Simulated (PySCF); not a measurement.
# `C[S@](=O)CS(=O)(=O)[O-]`: 4 charge schemes on one density

C2H5O4S2 (charge -1).
Structure used (GFN2-xTB), in Å, numbered top down from 1:
```
atom  x, y, z in Å
C1    -1.477    0.658    0.298
S2    -0.925   -0.987   -0.300
O3    -1.640   -1.935    0.606
C4     0.761   -0.842    0.362
S5     1.409    0.444   -0.773
O6     0.448    0.360   -1.873
O7     1.340    1.700   -0.032
O8     2.761    0.044   -1.125
H9    -0.663    1.360    0.157
H10   -2.342    0.952   -0.286
H11   -1.748    0.551    1.344
H12    1.302   -1.767    0.201
H13    0.771   -0.538    1.402
```

Density: PBE0/pcSseg-1 (PySCF); schemes: Mulliken, IAO, Hirshfeld and ESP-fitted. Geometry: GFN2-xTB, one conformer, isolated ion. The pcSseg-1 basis has no diffuse functions, a weakness for an anion.

Do the Mulliken, IAO, Hirshfeld and ESP-fitted schemes agree on where the charge is highest?

All schemes agree: Mulliken S5 (+1.113); IAO S5 (+2.196); Hirshfeld S5 (+0.450); ESP-fitted S5 (+1.268).

At which atom do the 4 schemes differ most?

At S5: from +0.450 (Hirshfeld) to +2.196 e (IAO), 1.746 e apart.

Give the atomic charges in each scheme.

In e:

| atom | environment | Mulliken | IAO | Hirshfeld | ESP-fitted |
| --- | --- | --- | --- | --- | --- |
| C1 | S-methyl carbon | -0.400 | -0.581 | -0.155 | -0.383 |
| S2 | sulfinyl sulfur | +0.592 | +1.106 | +0.306 | +0.406 |
| O3 | sulfinyl oxygen | -0.704 | -0.971 | -0.454 | -0.572 |
| C4 | sp3 carbon bound to sulfur | -0.457 | -0.663 | -0.128 | -0.602 |
| S5 | sulfonyl sulfur | +1.113 | +2.196 | +0.450 | +1.268 |
| O6 | oxygen bonded to S | -0.633 | -0.969 | -0.381 | -0.652 |
| O7 | oxygen bonded to S | -0.626 | -0.959 | -0.389 | -0.659 |
| O8 | oxygen bonded to S | -0.617 | -0.955 | -0.416 | -0.677 |
| H9 | methyl hydrogen | +0.185 | +0.182 | +0.018 | +0.135 |
| H10 | methyl hydrogen | +0.122 | +0.146 | +0.035 | +0.138 |
| H11 | methyl hydrogen | +0.113 | +0.142 | +0.031 | +0.137 |
| H12 | methylene hydrogen | +0.161 | +0.168 | +0.042 | +0.237 |
| H13 | methylene hydrogen | +0.152 | +0.157 | +0.041 | +0.223 |

Mean size of the charges over all atoms: IAO 0.707 e, ESP-fitted 0.468 e, Mulliken 0.452 e, Hirshfeld 0.219 e. Each set sums to the total charge, -1, to within 0.001 e. The Hirshfeld scheme divides the density at each point in proportion to the densities of the neutral, spherically averaged free atoms. The ESP scheme fits charges at the nuclei, held to the total charge, to the electrostatic potential on points at 1.4 to 2.0 times the van der Waals radii.

How closely do the schemes follow one another over all atoms?

Correlation coefficient and root-mean-square difference: Mulliken with IAO 0.99, 0.385 e; Mulliken with ESP-fitted 0.99, 0.095 e; IAO with ESP-fitted 0.98, 0.375 e; Mulliken with Hirshfeld 0.98, 0.275 e; IAO with Hirshfeld 0.96, 0.648 e; Hirshfeld with ESP-fitted 0.94, 0.315 e.

How many electrons does the ESP-fitted scheme count on O7?

Z − q = 8 − (-0.659) = 8.659.

Sum the charges by element.

| element | atoms | Mulliken | IAO | Hirshfeld | ESP-fitted |
| --- | --- | --- | --- | --- | --- |
| C | 2 | -0.857 | -1.244 | -0.283 | -0.985 |
| S | 2 | +1.704 | +3.302 | +0.757 | +1.675 |
| O | 4 | -2.580 | -3.854 | -1.641 | -2.560 |
| H | 5 | +0.733 | +0.796 | +0.167 | +0.870 |

The run behind these numbers computed NMR shieldings as well. Hardware: one thread, Arm Neoverse V1 (aarch64), shared host with 32 logical CPUs at a one-minute load of 20. Cost: 24 s wall, 0.84 GiB resident at most.
